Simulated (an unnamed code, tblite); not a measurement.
Removing and adding an electron: Cu(C2H4)(NH2) (C₂H₆CuN). The state is a singlet with charge 0. Geometry: PBE0-D4/def2-SVP. The unnamed code, gas phase; energy differences of separate SCF runs; the oxidised species was run as a doublet alone; the reduced species was run as a doublet alone.

```xyz
10

Cu    0.006   -0.095    0.521
C    -0.366    0.838   -1.218
C     0.327   -0.337   -1.446
H    -1.455    0.885   -1.328
H     0.151    1.803   -1.179
H     1.412   -0.335   -1.593
H    -0.193   -1.253   -1.743
N     0.032   -0.426    2.273
H     0.754   -0.130    2.922
H    -0.667   -0.950    2.789
```

The xTB rows come from tblite. HOMO above LUMO, or a gap near zero within one spin, warns that the state may not be the lowest or that an electron is smeared out.

Problem. Estimate orbital energies and vertical ionisation energies and electron affinities at: GFN1-xTB; GFN2-xTB; PBE-D4/def2-TZVP; PBE-D4/def2-TZVPD; r2SCAN-D4/def2-TZVP; r2SCAN-D4/def2-TZVPD; PBE0-D4/def2-TZVP; PBE0-D4/def2-TZVPD.

Solution. 
| level | −HOMO (eV) | vertical IE (eV) | −LUMO (eV) | vertical EA (eV) | HOMO–LUMO gap (eV) | IE − EA (eV) | remarks |
| --- | --- | --- | --- | --- | --- | --- | --- |
| GFN1-xTB | 9.92 | 13.24 | 7.59 | 4.42 | 2.33 | 8.82 | – |
| GFN2-xTB | 8.84 | 12.69 | 6.71 | 3.40 | 2.13 | 9.29 | – |
| PBE-D4/def2-TZVP | 4.61 | 7.78 | 2.00 | – | 2.61 | – | – |
| PBE-D4/def2-TZVPD | 4.74 | – | 2.10 | -0.60 | 2.65 | – | HOMO above zero (-1 doublet), gap within one spin near zero (-1 doublet) |
| r2SCAN-D4/def2-TZVP | 4.76 | 7.59 | 1.88 | – | 2.88 | – | – |
| r2SCAN-D4/def2-TZVPD | 4.87 | – | 1.96 | -0.64 | 2.91 | – | HOMO above zero (-1 doublet) |
| PBE0-D4/def2-TZVP | 5.57 | 7.51 | 1.17 | – | 4.40 | – | – |
| PBE0-D4/def2-TZVPD | 5.69 | – | 1.26 | -0.55 | 4.42 | – | HOMO above zero (-1 doublet) |

   A HOMO above zero means that the electron is unbound at that level or that self-interaction error raises the level; the energy of removing that electron tells which. Raw xTB energy differences between charge states are shifted by several eV; the methods need an empirical correction for them. A negative affinity means that the extra electron isn't bound; its size then hangs on the basis.

Timing (inputs of 10 atoms), wall time on Arm Neoverse V2: PBE0-D4/def2-TZVP single point in the unnamed code (2 runs), 4 to 4.3 s each on 4 threads; PBE0-D4/def2-TZVPD single point in the unnamed code (2 runs), 2.7 to 8.5 s each on 4 threads; r2SCAN-D4/def2-TZVPD single point in the unnamed code (2 runs), 4.4 to 22 s each on 4 threads. The times give a sense of scale, and aren't a controlled comparison. The hosts were shared, so the times are rough. The unnamed code was a development build.
